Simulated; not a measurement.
Values are calculated unless marked as measured or tabulated.
Hf, configuration [Xe] 4f14 5d2 6s2.

Code: a radial shooting solver on a logarithmic mesh with Libxc functionals. Model: Dirac Kohn-Sham, PBE, spin-unpolarised, spherical densities, point nucleus; open shells fill j = l - 1/2 first.

Energy parts (hartree):
part                       energy
total                 -15097.7043
kinetic                16892.1334
electron-nucleus      -37604.9340
Hartree                 5924.7982
exchange-correlation    -309.7019

Orbitals (lengths in bohr, moments of r in powers of bohr; r(max) is where P^2 peaks):
orbital  occ.  eigenvalue (hartree)      <r>   r(max)       <r^4>
1s1/2       2             -2396.090  0.01898  0.01190   6.619e-07
2s1/2       2             -409.4960  0.07976  0.06824   0.0001002
2p1/2       2             -391.0597  0.06612  0.05091  0.00006068
2p3/2       4             -347.2561  0.07385  0.05754  0.00008643
3s1/2       2             -93.29138   0.2081   0.1924    0.003731
3p1/2       2             -85.12673   0.1981   0.1804    0.003311
3p3/2       4             -75.73933   0.2125   0.1940    0.004305
3d3/2       4             -61.93734   0.1863   0.1524    0.002955
3d5/2       6             -59.89027   0.1908   0.1562    0.003202
4s1/2       2             -18.78593   0.4681   0.4378     0.08927
4p1/2       2             -15.44211   0.4746   0.4383     0.09861
4p3/2       4             -13.29408   0.5075   0.4673      0.1287
4d3/2       4              -7.80340   0.5285   0.4660      0.1713
4d5/2       6              -7.41008   0.5400   0.4752      0.1867
4f5/2       6              -0.64189   0.6710   0.4520      0.9341
4f7/2       8              -0.57783   0.6839   0.4572       1.038
5s1/2       2              -2.44700    1.136    1.016       3.150
5p1/2       2              -1.50247    1.268    1.100       5.232
5p3/2       4              -1.21752    1.378    1.187       7.417
5d3/2       2              -0.10361    2.463    1.663       136.9
5d5/2       0              -0.08746    2.604    1.727       176.6
6s1/2       2              -0.18499    3.466    2.913       304.8
6p1/2       0              -0.06020    4.812    3.812        1300
6p3/2       0              -0.04634    5.317    4.185        1950

The highest occupied level is 5d3/2 at -2.819 eV. For comparison, the ionisation energy in NIST's Atomic Spectra Database is 6.825 eV (measured). In exact Kohn-Sham theory the highest level is minus the ionisation energy, but local and semilocal functionals leave it too shallow, through self-interaction and a potential that decays too fast; potentials with the right tail come closer. The density falls to 0.001 e/bohr^3 at r = 4.98 bohr. Summed over all electrons, <r^2> = 72.67 bohr^2, which gives a Langevin (diamagnetic) susceptibility term of -57.6 x 10^-6 cm^3/mol.

Beside tabulated values, note that spin-unpolarised runs miss the spin-polarisation part of the exchange energy of open shells.

The run behind this needed 0.24 s of wall time on one thread (processor not recorded).
